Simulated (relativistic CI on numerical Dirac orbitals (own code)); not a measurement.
# Cf⁷²⁺: sensitivity of the levels to the model

Base calculation: Dirac-Coulomb-Breit CI, separate exchange-only KLI orbitals for each configuration, QED by a radiative potential, unscaled Slater integrals.

Configurations in the expansion (outside the closed core [Ne]): 3s2 3p6 3d8, 3s2 3p5 3d9, 3s2 3p4 3d10, 3s 3p6 3d9, 3p6 3d10, 3s 3p5 3d10, 3s2 3p6 3d7 4s, 3s2 3p6 3d7 4p, 3s2 3p4 3d9 4s, 3s2 3p6 3d7 4d, 3s2 3p5 3d8 4s, 3s2 3p6 3d7 4f, 3s2 3p4 3d9 4p, 3s2 3p4 3d9 4d, 3s2 3p5 3d8 4p, 3s2 3p6 3d6 4s2, 3s 3p5 3d9 4s, 3s2 3p6 3d6 4s 4p, 3s2 3p5 3d8 4d, 3s 3p5 3d9 4p, 3s2 3p5 3d8 4f, 3s2 3p6 3d7 5s, 3s 3p6 3d8 4s, 3s2 3p6 3d6 4s 4d, 3s2 3p6 3d6 4p2, 3s 3p5 3d9 4d, 3s2 3p5 3d7 4s2, 3s2 3p6 3d7 5p, 3p6 3d9 4s, 3s2 3p6 3d6 4p 4d, 3s2 3p6 3d7 5d, 3s 3p6 3d8 4p, 3s2 3p5 3d7 4s 4p, 3s2 3p6 3d7 5f, 3s2 3p6 3d7 5g, 3p6 3d9 4p. Levels of other configurations are missing.

Variants: (1) configuration mixing switched off. Shifts of the energy above 3s2 3p6 3d8 3F_4, in eV, for the lowest level and the first level of each name with at least 55 % of one term (blank where a level changes its place among those of its configuration and J or its character, or is not in the variant):

```
            Level     Base   Δ(1)
 3s2 3p6 3d8 3F_4     0.00   0.00
 3s2 3p6 3d8 1S_0    44.62  +1.73
 3s2 3p6 3d8 3F_3   254.67  -0.15
 3s2 3p6 3d8 1G_4   274.56  -0.05
 3s2 3p6 3d8 3P_1   277.41  +0.28
 3s2 3p6 3d8 3F_2   519.66   0.00
 3s2 3p6 3d8 3P_0   555.69  +1.03
3s2 3p5 3d9 3F°_4   788.23  -0.61
3s2 3p5 3d9 3D°_3   825.96  +0.23
3s2 3p5 3d9 1P°_1   842.24  +1.11
3s2 3p5 3d9 3P°_0  1076.57  +0.13
3s2 3p4 3d10 3P_2  1622.15  +0.75
3s2 3p4 3d10 1S_0  1652.85  -0.83
3s2 3p5 3d9 3F°_2  2355.69  -0.45
```

At this charge energies of transitions that change n are usually good to better than 1 %, and those within a shell (Δn = 0) to a few per cent.

Ionisation energy from the two ground configurations alone: base 9089.17 eV. The NIST ASD value (theoretical) is 9090 eV.

LS names give the leading component of a level, which can be under half, so a name can repeat, a term be missing and a line seem to break the LS rules.

Cost: of two timed runs behind this, the shorter took 17 s of wall time and the longer 18 s, on one thread (processor not recorded).
